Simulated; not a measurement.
Reactions of C2H6BF, SMILES `CBCF`.

Calculated with an electronic-structure code (gas phase, PBE0-D4/def2-TZVP geometries, no zero-point term in ΔE). CBS: MP2 limit from def2 TZ/QZ plus the TZ coupled-cluster correction, frozen cores. This one scheme is used for every species, atoms too. Functionals use def2-TZVPP. No spin–orbit coupling; open shells (•) take unrestricted orbitals. Spin–orbit coupling would lower the free atoms: a little for B, C, F. Elements past krypton have def2 core potentials. Bonds to I, Se are less sure, by a few kJ/mol each and by 10 to 20 or more in all where they break to atoms, as the def2 sets lack core-valence functions. Scalar relativity is left out up to krypton. Each species was taken in one conformer, which may not be the lowest. Close contacts that the SMILES don't draw, and that count in the energies: S···B 2.15 Å in `CBCS`.

| reaction | CCSD(T)/CBS(def2) (kcal/mol) |
| --- | --- |
| `CBCF` + HI → `FCBI` + CH₄ | -18.0 |
| `CBCF` + CH₃SH → `CBCS` + `CF` | ? |
| `CBCF` → `[CH2]BC`• + F• | 105.2 |
| `CBCF` + `C[SeH]` → `C[Se]BCF` + CH₄ | -21.6 |
| `CBCF` + CH₃OH → `CBCOC` + H–F | ? |
| `CBCF` → B• + 2 C• + F• + 6 H• | 897.1 |
| `CBCF` → `CBF` + `[CH2]` (triplet) | ? |
| `CBCF` + `NC[SiH3]` → `CBNC[SiH3]` + `CF` | -35.3 |
| `CBCF` + `CCO` → `CBOCC` + `CF` | -36.2 |

(1) Fill in the missing values. (Best estimate.)

Largest T1 diagnostic: 0.014, for B•.

Results:

(1) The program gave: `CBCF` + CH₃SH → `CBCS` + `CF`: -5.5 kcal/mol; `CBCF` + CH₃OH → `CBCOC` + H–F: -5.5 kcal/mol; `CBCF` → `CBF` + `[CH2]` (triplet): +55.6 kcal/mol.

Wall times of runs on species here (2 to 15 atoms): PBE0-D4/def2-TZVPP single point (19 runs), 0.15 to 6.5 s each; PBE0-D4/def2-TZVP relaxation (19 runs), 0.76 to 46 s each; CCSD(T)/def2-TZVPP single point (19 runs), 0.25 s to 9.5 min each; PBE0-D4/def2-TZVP vibrational analysis (16 runs), 1.2 s to 5 min each. They ran on 2 to 4 threads of various AMD EPYC, Arm Neoverse and Intel Xeon processors (where recorded). Some hosts were shared with other jobs. The program was a development build.
